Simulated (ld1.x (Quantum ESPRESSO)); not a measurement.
**Pseudopotential generation for Ir: ultrasoft, LDA (PZ), scalar-relativistic.**

Ir (Z = 77), ultrasoft, made with ld1.x (Quantum ESPRESSO) 7.5 (LDA (PZ), scalar-relativistic). Core [Xe], reference 4f14 5d7 6s2 6p0. Waves: 6s (bound): rcut 1.80, rcutus 2.00 bohr; 6s channel at 1.2 Ry: rcut 1.80, rcutus 2.00 bohr; 6p (bound, empty): rcut 2.90, rcutus 3.15 bohr; 6p channel at 4.35 Ry: rcut 2.90, rcutus 3.15 bohr; 5d (bound): rcut 1.70, rcutus 2.05 bohr; 5d channel at 3.1 Ry: rcut 1.70, rcutus 2.05 bohr; 4f (bound): rcut 0.45, rcutus 0.55 bohr; 4f channel at -1.9 Ry: rcut 0.45, rcutus 0.55 bohr. Local part: all-electron potential smoothed inside 1.05 bohr (lloc = -2). Core correction: none. Augmentation charge: PSQ, radius 0.35 bohr.

All-electron outer shells of the reference configuration (LDA (PZ), scalar-relativistic, ld1.x):

```json
{"shell": "5s", "level (eV)": "-98.30", "outermost node (bohr)": "0.50", "outermost maximum (bohr)": "0.89"}
{"shell": "4f", "level (eV)": "-62.55", "outermost node (bohr)": "–", "outermost maximum (bohr)": "0.39"}
{"shell": "5p", "level (eV)": "-54.92", "outermost node (bohr)": "0.54", "outermost maximum (bohr)": "1.01"}
{"shell": "5d", "level (eV)": "-7.36", "outermost node (bohr)": "0.59", "outermost maximum (bohr)": "1.31"}
{"shell": "6s", "level (eV)": "-6.59", "outermost node (bohr)": "1.17", "outermost maximum (bohr)": "2.38"}
{"shell": "6p", "level (eV)": "-1.35", "outermost node (bohr)": "1.39", "outermost maximum (bohr)": "3.43"}
```

(1) Is a potential produced?

Results:

(1) No. ld1.x (Quantum ESPRESSO) 7.5 stopped with "find_q: too many iterations": no Bessel wave vectors were found that match the logarithmic derivative at the chosen radius.

Time and hardware: the calculation behind this lasted 0.21 s of wall time on one thread (processor not recorded).
